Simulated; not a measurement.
Neutral astatine, configuration [Xe] 4f14 5d10 6s1 6p5 7s1 (not the ground configuration). Method: non-relativistic Kohn-Sham, PBEsol, spin-unpolarised, spherical densities, point nucleus; relativity is left out, which matters for an element this heavy; computed with a radial shooting solver on a logarithmic mesh with Libxc functionals.

Unscreened Slater integrals over Kohn-Sham orbitals (hartree).

integral,value
"F0(7s,7s)",0.14009
"F0(7s,6p)",0.17531
"G1(7s,6p)",0.012104
"F0(7s,6s)",0.17778
"G0(7s,6s)",0.0062011
"F0(7s,5d)",0.18425
"G2(7s,5d)",0.0042947
"F0(6p,6p)",0.35596
"F2(6p,6p)",0.19332
"F0(6p,6s)",0.38304
"G1(6p,6s)",0.25661
"F0(6p,5d)",0.44184
"F2(6p,5d)",0.13155
"G1(6p,5d)",0.038971
"G3(6p,5d)",0.036384
"F0(6s,6s)",0.41926
"F0(6s,5d)",0.50736
"G2(6s,5d)",0.064682
"F0(5d,5d)",0.81638
"F2(5d,5d)",0.43158
"F4(5d,5d)",0.29126

Derived for the open shells (J is the average intra-shell exchange parameter used in DFT+U). 6p: J = F2/5 = 0.03866 hartree.

Timing: the run behind this took 0.15 s (wall time) on one thread (processor not recorded).
